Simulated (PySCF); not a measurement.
Someone meant to run PBE/6-31G (PySCF) on C2H9AlN2 (SMILES C[NH][AlH][NH]C), singlet, at a GFN2-xTB geometry (such geometries of metal compounds can be far from the true shape).

Input for PySCF:
```python
from pyscf import gto, scf, dft

mol = gto.Mole()
mol.atom = '''
    Al   -0.44340797    0.10942224    0.55017789
    H    -1.21981461    0.16865819    1.86510454
    N     1.00895294   -0.93003426    0.45669878
    C     1.59152292   -1.76108932    1.50505744
    H     1.55473143   -1.00877404   -0.39681360
    H     2.61561955   -1.45330514    1.74188412
    H     1.60682627   -2.81859125    1.22040929
    H     0.98558734   -1.65733771    2.40559555
    N    -1.11560641    1.12218280   -0.75940387
    C    -0.76967368    1.41277924   -2.14442574
    H    -1.95239261    1.63983228   -0.49927984
    H    -0.56241060    2.47829705   -2.29331270
    H    -1.57307955    1.12173076   -2.83017378
    H     0.12471507    0.85182143   -2.41058066
'''
mol.basis = '6-31g'
mol.verbose = 4
mol.build()

mf = dft.RKS(mol)
mf.xc = 'pbe,'
mf.kernel()
```

Output, abridged:

```
PySCF version 2.14.0

[INPUT] verbose = 4
[INPUT] num. atoms = 14
[INPUT] num. electrons = 48
[INPUT] charge = 0
[INPUT] spin (= nelec alpha-beta = 2S) = 0
[INPUT] symmetry False subgroup None
[INPUT] Mole.unit = angstrom
[INPUT] Symbol           X                Y                Z      unit          X                Y                Z       unit  Magmom
[...]
nuclear repulsion = 216.57669294612
number of shells = 45
number of NR pGTOs = 170
number of NR cGTOs = 67
basis = 6-31g
ecp = {}

******** <class 'pyscf.dft.rks.RKS'> ********
method = RKS
initial guess = minao
damping factor = 0
level_shift factor = 0
DIIS = <class 'pyscf.scf.diis.CDIIS'>
diis_start_cycle = 1
diis_space = 8
diis_damp = 0
SCF conv_tol = 1e-09
SCF conv_tol_grad = None
SCF max_cycles = 50
direct_scf = True
direct_scf_tol = 1e-13
XC library pyscf.dft.libxc version 7.1.2
    S. Lehtola, C. Steigemann, M. J. T. Oliveira, and M. A. L. Marques,  SoftwareX 7, 1–5 (2018)
XC functionals = pbe,
    J. P. Perdew, K. Burke, and M. Ernzerhof,  Phys. Rev. Lett. 77, 3865 (1996)
    J. P. Perdew, K. Burke, and M. Ernzerhof,  Phys. Rev. Lett. 78, 1396 (1997)
radial grids:
    Treutler-Ahlrichs [JCP 102, 346 (1995); DOI:10.1063/1.469408] (M4) radial grids

becke partition: Becke, JCP 88, 2547 (1988); DOI:10.1063/1.454033
pruning grids: <function nwchem_prune>
grids dens level: 3
symmetrized grids: False
atomic radii adjust function: <function treutler_atomic_radii_adjust>
small_rho_cutoff = 0
Set gradient conv threshold to 3.16228e-05
Initial guess from minao.
tot grids = 163496
init E= -431.632237342689
[...]
cycle= 1 E= -431.390867762007  delta_E= 0.241  |g|= 0.716  |ddm|= 3.26
[...]
cycle= 2 E= -430.910059469844  delta_E= 0.481  |g|= 1.52  |ddm|=  2.1
[...]
cycle= 3 E= -431.516437277539  delta_E= -0.606  |g|= 0.13  |ddm|= 1.54
[...]
cycle= 4 E= -431.520986637854  delta_E= -0.00455  |g|= 0.0553  |ddm|= 0.192
[...]
cycle= 5 E= -431.521703850424  delta_E= -0.000717  |g|= 0.0135  |ddm|= 0.0562
[...]
cycle= 6 E= -431.521756701429  delta_E= -5.29e-05  |g|= 0.00751  |ddm|= 0.0229
[...]
cycle= 7 E= -431.521770253854  delta_E= -1.36e-05  |g|= 0.00154  |ddm|= 0.00792
[...]
cycle= 8 E= -431.521770891881  delta_E= -6.38e-07  |g|= 0.000169  |ddm|= 0.00173
[...]
cycle= 9 E= -431.521770899963  delta_E= -8.08e-09  |g|= 2.97e-05  |ddm|= 0.000222
[...]
cycle= 10 E= -431.521770900201  delta_E= -2.39e-10  |g|= 1.2e-05  |ddm|= 4.94e-05
[...]
Extra cycle  E= -431.52177090016  delta_E= 4.13e-11  |g|= 1.79e-05  |ddm|= 2.89e-05
converged SCF energy = -431.52177090016
```

Task: What went wrong, and how is it mended?

Result: A comma was put behind the name, which keeps the exchange part alone. The run ends without an error, but with the wrong result: -431.52177 Eh against -433.12403 Eh for the correct input (1005.4 kcal/mol). Signs: functional in use pbe, in place of pbe. Mend: 'pbe'.
```diff
 mf = dft.RKS(mol)
-mf.xc = 'pbe,'
+mf.xc = 'pbe'
 mf.kernel()
```
